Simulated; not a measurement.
Species: Si29H35(Cl)1 nanodot, groups spread as far apart as possible, charge 0, multiplicity 1, gas phase. Level: PBE0-D3(BJ)/def2-SVP // PBE-D3(BJ)/def2-SVP.  1 Ha = 27.2114 eV.

```
state (all at the geometry of the parent)  total energy (Ha)
-----------------------------------------  -----------------
parent, N electrons                              -8870.78824
N − 1 electrons                                  -8870.49089
N + 1 electrons                                  -8870.82716
```

Work out the vertical ionisation energy, the vertical electron affinity, and from them the chemical potential μ = −(IE + EA)/2, the hardness η = IE − EA and the electrophilicity μ²/(2η).

IE = E(N − 1) − E(N) = 0.29735 Ha = 8.09 eV. EA = E(N) − E(N + 1) = 0.03892 Ha = 1.06 eV. Both are measured against an electron at rest far away. Fundamental gap IE − EA = 7.03 eV. The basis has no diffuse functions, which puts the anion too high, so the affinity is too small and the gap too large. μ = −(8.09 + 1.06)/2 = -4.58 eV. η = 7.03 eV. μ²/(2η) = 1.49 eV.
